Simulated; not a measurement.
Input:

Input:
```yaml
crystal:
  periodic: [false, false, false]
  atoms:
    - {symbol: Si, position_ang: [-1.76779010, 0.09338395, 0.04735252]}
    - {symbol: C, position_ang: [-0.02095532, 0.01571553, 0.01894505]}
    - {symbol: Si, position_ang: [1.72585498, -0.06202036, -0.00940115]}
basis:
  gaussian:
    orbitals: def2-TZVP
hamiltonian:
  xc: b3lyp
  dispersion: d3bj
total_charge: 1
magnetization: {spin_polarized: true, initial_magnetization: 1}
relax: {f_tol: 0.002, max_steps: 150}
```

Task: Which total energy does the run end on?

Result: -616.72081 Eh (B3LYP-D3(BJ)/def2-TZVP). The basis has 105 functions.
